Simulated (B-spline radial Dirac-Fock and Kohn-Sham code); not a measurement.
## Elastic scattering of 70.7 keV electrons by the Pa atom

Calculated with a radial atomic solver, using relativistic (Dirac) partial waves in the static field of the Dirac-Fock atom with Furness-McCarthy exchange, without polarisation or absorption potentials.

| θ (°) | dσ/dΩ (a₀²/sr) | Sherman function |
| --- | --- | --- |
| 5 | 4.51 | 0.000 |
| 10 | 0.509 | 0.000 |
| 15 | 0.139 | -0.001 |
| 20 | 0.0523 | 0.003 |
| 25 | 0.0239 | 0.011 |
| 30 | 0.0127 | 0.026 |
| 35 | 0.00749 | 0.043 |
| 40 | 0.00478 | 0.059 |
| 45 | 0.00325 | 0.070 |
| 50 | 0.00234 | 0.070 |
| 55 | 0.00176 | 0.057 |
| 60 | 0.00138 | 0.031 |
| 65 | 0.00112 | -0.007 |
| 70 | 0.000926 | -0.055 |
| 75 | 0.000787 | -0.111 |
| 80 | 0.000681 | -0.170 |
| 85 | 0.000599 | -0.230 |
| 90 | 0.000535 | -0.288 |
| 95 | 0.000483 | -0.341 |
| 100 | 0.000442 | -0.387 |
| 105 | 0.000408 | -0.424 |
| 110 | 0.000381 | -0.452 |
| 115 | 0.000358 | -0.469 |
| 120 | 0.000340 | -0.476 |
| 125 | 0.000325 | -0.473 |
| 130 | 0.000312 | -0.460 |
| 135 | 0.000302 | -0.438 |
| 140 | 0.000293 | -0.408 |
| 145 | 0.000287 | -0.371 |
| 150 | 0.000281 | -0.328 |
| 155 | 0.000277 | -0.281 |
| 160 | 0.000273 | -0.229 |
| 165 | 0.000271 | -0.174 |
| 170 | 0.000269 | -0.117 |
| 175 | 0.000268 | -0.059 |

The total elastic cross section is 1.40 a₀², the first transport cross section 0.0112 a₀² and the second, weighted with (3/2) sin²θ, 0.0229 a₀². The mean deflection is ⟨1 − cos θ⟩ = 0.00801, and 0.16 % of the collisions scatter beyond 90°.
